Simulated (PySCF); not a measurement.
# SiGeH4F2

SiGeH4F2 is a small molecule, neutral, singlet. The structure, one conformer, was relaxed in the gas phase by PBE0-D3(BJ)/def2-SVP. No frequency run checks that it is a minimum.

SMILES: F[SiH](F)[GeH3]

```xyz
8

Si    0.692   -0.105   -0.910
Ge   -0.771    0.140    0.938
F     0.718   -1.666   -1.338
F     2.199    0.287   -0.467
H     0.358    0.691   -2.120
H    -2.185   -0.302    0.524
H    -0.293   -0.729    2.111
H    -0.821    1.612    1.382
```
Atom numbers follow the order of the file, from 1.

Shieldings: GIAO PBE0/pcSseg-2. Shifts are against computed references at the same level: H TMS (σ 31.24 ppm), Si TMS (σ 341.3 ppm). Core levels by delta-SCF with SCAN, pcX-2 on the ionised atom and pcseg-1 elsewhere, spin-free X2C (2p3/2 is the spin-free 2p value less a third of a first-order spin-orbit splitting); from the vacuum level, for chosen atoms.

(1) Give the NMR and core-level values of the distinct atoms.

(2) By CAM-B3LYP/def2-SVPD (TDDFT singlets, Tamm-Dancoff triplets, ionisation by delta-SCF), where does absorption start, and what does vertical ionisation take?

Results:

(1) 
```json
{"atoms": "Si1", "bonded to": "2 F + 1 Ge + 1 H", "σ (ppm)": "329.6", "δ (ppm)": "11.6", "core level (eV)": "2p3/2 108.94"}
{"atoms": "Ge2", "bonded to": "1 Si + 3 H", "σ (ppm)": "1695.3", "δ (ppm)": "-", "core level (eV)": "-"}
{"atoms": "F3", "bonded to": "1 Si", "σ (ppm)": "314.1", "δ (ppm)": "-", "core level (eV)": "1s 692.70"}
{"atoms": "F4", "bonded to": "1 Si", "σ (ppm)": "314.6", "δ (ppm)": "-", "core level (eV)": "1s 692.71"}
{"atoms": "H5", "bonded to": "1 Si", "σ (ppm)": "25.39", "δ (ppm)": "5.85", "core level (eV)": "-"}
{"atoms": "H6 H7 H8", "bonded to": "1 Ge", "σ (ppm)": "27.71", "δ (ppm)": "3.54", "core level (eV)": "-"}
```

Values are those of this one static structure, with the three H of a rotating XH3 group averaged; atoms that internal rotation interchanges would show their mean in an NMR spectrum.

(2) The lowest singlet lies at 7.04 eV (f 0.011), the strongest of the first 6 at 8.40 eV (f 0.315), the lowest triplet at 6.29 eV; vertical ionisation takes 10.96 eV.

Shieldings and excitations lack spin-orbit coupling, which matters at and next to atoms heavier than Zn.

Timing: 3 timed runs behind this (inputs of 8 atoms) took 22 to 46 s of wall time each, on one thread of Arm Neoverse N1. For example: TDDFT CAM-B3LYP/def2-SVPD, 34 s; PBE0/pcSseg-2 NMR shielding, 46 s. This isn't a like-for-like benchmark. The hosts were shared with other jobs.
